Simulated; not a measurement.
Family: M6O4(OH)4(carboxylate)12 resist clusters. Gas-phase values, no solvent. Each species was relaxed from one start; no search for lower structures was made at this level. Multiplicities of some members were assumed. In the def2 sets, heavy atoms carry core potentials.

Level of theory: PBE-D3(BJ)/def2-SVP. All candidates: neutral, multiplicity 1.

| Quantity | Result |
|---|---|
| LUMO | -1.86 eV |
| HOMO | -5.92 eV |
| HOMO–LUMO gap | 4.06 eV |

Task: Identify which member has these values.
A) Zr6O4(OH)4(CF3CO2)12
B) Zr6O4(OH)4(CH3CO2)12
C) Zr6O4(OH)4(CH2=CHCO2)12
D) Hf6O4(OH)4(CF3CO2)12

Result: B, Zr6O4(OH)4(CH3CO2)12. The others give Zr6O4(OH)4(CH2=CHCO2)12: -2.63 eV, -5.96 eV, 3.33 eV; Hf6O4(OH)4(CF3CO2)12: -3.90 eV, -7.85 eV, 3.95 eV; Zr6O4(OH)4(CF3CO2)12: -4.02 eV, -7.86 eV, 3.84 eV
